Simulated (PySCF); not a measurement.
Choosing a molecule for a target property.

All species are isolated and taken at one optimised geometry, non-relativistic unless stated. Electronic properties by PySCF.

Dipoles, sizes and rotational constants follow the conformer. The torsions of the flexible species, by atom-mapped SMILES:
- `[F:1][C:2]([F:3])([F:4])[CH:5]([C:6]([F:7])([F:8])[F:9])[C:10]([F:11])([F:12])[F:13]`: F1–C2–C5–C6 48°, C2–C5–C6–F7 160°, C2–C5–C10–F11 48°
- `[F:1][B:2]([F:3])[B:4]([F:5])[F:6]`: F1–B2–B4–F5 58°
- `[OH:1][B:2]1[NH:3][N:4]=[CH:5][c:6]2[cH:7][cH:8][cH:9][cH:10][c:11]21`: H–O1–B2–N3 180°
- `[OH:1][Si@:2]([SiH3:3])([GeH3:4])[CH2:5][Cl:6]`: O1–Si2–C5–Cl6 59°, H–O1–Si2–Si3 -173°
- `[CH3:1][NH:2][C:3](=[O:4])/[CH:5]=[CH:6]\[C:7]([F:8])([F:9])[F:10]`: C1–N2–C3–O4 5°, N2–C3–C5–C6 49°, C5–C6–C7–F8 -76°

(1) Wanted: HOMO–LUMO gap above 14 eV (wB97X-D/def2-SVPD) and lowest singlet excitation above 6.5 eV (TDDFT wB97X-D/def2-SVPD), at PBE0-D3(BJ)/def2-SVP geometries. Which candidate meets both?
A. `FB(F)B(F)F`
B. `O[Si@]([SiH3])([GeH3])CCl`
C. `OB1NN=CC2=CC=CC=C12`
D. `FC(C(C(F)(F)F)C(F)(F)F)(F)F`

(2) Wanted: electronic spatial extent ⟨r²⟩ about the centre of nuclear charge above 1700 bohr² (wB97X-D/def2-SVPD) and static isotropic polarisability below 117 au (wB97X-D/def2-SVPD), at PBE0-D3(BJ)/def2-SVP geometries. Which candidate meets both?
A. `FB(F)B(F)F`
B. `FC(F)(C(C(F)(F)F)C(F)(F)F)F`
C. `[Si@](O)([GeH3])(CCl)[SiH3]`
D. `c1cc2c(B(O)NN=C2)cc1`
E. `CNC(=O)/C=C\C(F)(F)F`

(3) Wanted: lowest triplet excitation (Tamm–Dancoff) below 4 eV (TDA wB97X-D/def2-SVPD) and HOMO energy above -9 eV (wB97X-D/def2-SVPD), at PBE0-D3(BJ)/def2-SVP geometries. Which candidate meets both?
A. `O[Si@]([SiH3])([GeH3])CCl`
B. `FC(C(C(F)(F)F)C(F)(F)F)(F)F`
C. `FB(F)B(F)F`
D. `OB1NN=CC2=CC=CC=C12`

Answers

(1) D. Computed values:
```csv
species,HOMO–LUMO gap,lowest singlet excitation
OB1NN=CC2=CC=CC=C12,8.71 eV,4.80 eV
O[Si@]([SiH3])([GeH3])CCl,10.38 eV,5.98 eV
FB(F)B(F)F,12.33 eV,7.03 eV
FC(C(C(F)(F)F)C(F)(F)F)(F)F,15.81 eV,11.48 eV
```

(2) B. Computed values:
| species | electronic spatial extent ⟨r²⟩ about the centre of nuclear charge | static isotropic polarisability |
| --- | --- | --- |
| FB(F)B(F)F | 570 bohr² | 27.5 au |
| CNC(=O)/C=C\C(F)(F)F | 1492 bohr² | 74.7 au |
| c1cc2c(B(O)NN=C2)cc1 | 1580 bohr² | 111.7 au |
| FC(F)(C(C(F)(F)F)C(F)(F)F)F | 1829 bohr² | 55.3 au |
| [Si@](O)([GeH3])(CCl)[SiH3] | 1910 bohr² | 121.5 au |

(3) D. Computed values:
```
                    species  lowest triplet excitation (Tamm–Dancoff)  HOMO energy
        OB1NN=CC2=CC=CC=C12                                   3.35 eV     -8.32 eV
  O[Si@]([SiH3])([GeH3])CCl                                   5.43 eV     -9.41 eV
                 FB(F)B(F)F                                   5.74 eV    -12.16 eV
FC(C(C(F)(F)F)C(F)(F)F)(F)F                                  11.20 eV    -13.73 eV
```

Run times: 5 timed runs behind this (TDDFT wB97X-D/def2-SVPD; inputs of 6 to 18 atoms) took 19 s to 3.3 min of wall time each (median 2.8 min), on one thread of Arm Neoverse V1 or Arm Neoverse V2 (where recorded). Some hosts were shared with other jobs, which can slow a run.
